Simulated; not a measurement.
`[SiH3][Sn]([Cl])([Cl])[Cl]` + `OCF` → `FCO[SiH3]` + `[Cl][SnH]([Cl])[Cl]` at 600 K and 1 bar (cleavage of the Si–Sn bond).

Isolated molecules relaxed with PBE0-D4/def2-TZVP; ΔE leaves out vibrations. CCSD(T)/CBS is the MP2 limit (def2-TZVPP, def2-QZVPP) plus CCSD(T) − MP2 in def2-TZVPP, frozen cores. def2 core potentials past Kr. For Sn outer-core shells are correlated without core-valence functions, which leaves a few kJ/mol of doubt a bond. One conformer a species, not always the lowest.

```csv
species,CCSD(T)/CBS energy (Eh),H − E (kJ/mol),S (J/(mol·K))
`[SiH3][Sn]([Cl])([Cl])[Cl]`,-1884.38944,143.6,511.9
`OCF`,-214.81254,149.8,300.3
`FCO[SiH3]`,-505.12324,208.5,388.9
`[Cl][SnH]([Cl])[Cl]`,-1594.09169,74.6,409.9
```

H − E and S are ideal-gas, rigid-rotor, harmonic terms from PBE0-D4/def2-TZVP, for one conformer and one mirror image of each species. 1 Eh = 2625.50 kJ/mol, R = 8.31446 J/(mol·K).

By hand: ΔE, ΔH, ΔS and ΔG.

ΔE = (-505.12324) + (-1594.09169) − (-1884.38944) − (-214.81254) = -0.01295 Eh = -34.0 kJ/mol. Δ(H − E) = 208.5 + 74.6 − 143.6 − 149.8 = -10.3, so ΔH = -44.3 kJ/mol. ΔS = 388.9 + 409.9 − 511.9 − 300.3 = -13.4 J/(mol·K). ΔG = -44.3 − 600 × (-13.4)/1000 = -36.3 kJ/mol.

By hand: the equilibrium constant, and the temperature at which ΔG would vanish if ΔH and ΔS stayed fixed.

log₁₀ K = −ΔG/(RT ln 10) = 3.2. ΔG = 0 at ΔH/ΔS = 3306 K, far beyond where these terms or the molecules hold.

The number of gas molecules stays the same, so ΔS is small and ΔH decides. A doubt of 5 kJ/mol in ΔE shifts log₁₀ K by 0.4 here. Other conformers and mirror images would add mixing entropy, several J/(mol·K) or more a flexible species. These are equilibria of isolated gas molecules and say nothing of rates. Largest T1 diagnostic: 0.012 (customary marks: 0.02 for closed shells, 0.045 for open ones).

Wall-clock times of runs on species here (5 to 9 atoms): PBE0-D4/def2-TZVPP single point (4 runs), 0.9 to 3.6 s each; MP2/def2-QZVPP single point (4 runs), 4.3 to 22 s each; PBE0-D4/def2-TZVP relaxation (4 runs), 6.5 to 45 s each; CCSD(T)/def2-TZVPP single point (4 runs), 7.5 s to 2.4 min each; PBE0-D4/def2-TZVP vibrational analysis (4 runs), 24 s to 2.2 min each. They ran on 2 to 4 threads of various Arm Neoverse and Intel Xeon processors (where recorded). Some hosts were shared, and the program was a development build.
